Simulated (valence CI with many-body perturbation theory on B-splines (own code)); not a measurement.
**Pa LII: one-electron terms**

Calculated by relativistic CI+MBPT: four valence electrons over a frozen Dirac-Fock core [Kr], radial functions for each j: 9 s, 9 p, 10 d, 8 f, 5 g, 3 h, 1 i, with the one-electron correlation potential Σ1 (screened to all orders), the two-electron term Σ2, the three-electron term Σ3, Breit, model QED; selected single and double excitations, second order for the rest (own B-spline code, finite nucleus).

No measured spectrum was set against this ion. As an estimate, large intervals hold to a few tenths of a per cent, small ones and those within an open d or f shell to about a per cent. The list stops below the first excitations out of the core. Only levels of the ground parity were solved; by the run's estimate the other parity begins above the list, which can be wrong where configurations are misplaced.

These are the spectroscopic orbitals of the CI (the correlating ones are not listed), shaped by the core and the other valence electrons. h is the expectation value of the core's Dirac-Fock operator, without the valence repulsion; Σ1 is computed up to l = 3 at one energy for each symmetry, that of its lowest orbital but kept below the first core excitation, so for empty shells it is not the orbital's own correlation shift; Breit and QED include the response of the core.

```csv
Orbital,h (hartree),Σ1 (cm⁻¹),Breit (cm⁻¹),QED (cm⁻¹),⟨r⟩ (bohr)
5s1/2,-82.072,-12717,13163,9954,0.5202
6s1/2,-53.815,-5133,6966,5367,0.7918
7s1/2,-38.041,-2697,4054,3194,1.122
5p1/2,-79.359,-13151,20188,1012,0.5216
6p1/2,-52.336,-5452,10930,562,0.7978
7p1/2,-37.147,-2904,6400,340,1.133
5p3/2,-74.737,-10810,10616,1599,0.5562
6p3/2,-49.851,-4705,5885,896,0.8390
7p3/2,-35.655,-2560,3991,545,1.182
4d3/2,-117.35,-25178,20932,-1591,0.3098
5d3/2,-70.621,-12461,9367,-578,0.5493
6d3/2,-47.601,-5738,5102,-301,0.8437
4d5/2,-115.2,-23815,13089,-501,0.3169
5d5/2,-69.65,-12130,5955,-108,0.5578
6d5/2,-47.067,-5550,3271,-47.3,0.8540
4f5/2,-105.35,-49654,7292,-1557,0.2868
5f5/2,-65.374,-12201,3330,-591,0.5392
4f7/2,-104.71,-41911,2386,-1097,0.2898
5f7/2,-65.072,-11573,1213,-385,0.5425
5g7/2,-61.882,,-19.3,-293,0.4990
5g9/2,-61.768,,-594,-204,0.5007
```

Among the shells of the start configuration 4d4, Σ1 is largest in size for 4d3/2, where it is 0.098 % of h.

Lowest root of each symmetry, sizes in configuration state functions:

```
J  Parity  Roots  Reference  Variational  Second order  Change by selected CI (cm⁻¹)  Change by second order (cm⁻¹)
0    even      5         26         8948         32264                         -6525                             -2
1    even      4         44        17572        107852                         -5407                             -8
2    even      8         78        25738        164578                         -6805                            -17
3    even      6         77        24266        204606                         -6978                            -26
4    even      7         85        25041        216480                         -6676                            -28
5    even      2         63        22299        154840                         -6276                            -16
6    even      2         54        18893        131819                         -6724                            -13
```

The run behind this needed 3.3 min (wall time) on one thread of Intel Xeon Platinum 8259CL (Skylake/Cascade Lake). The host was shared, so the time is rough.
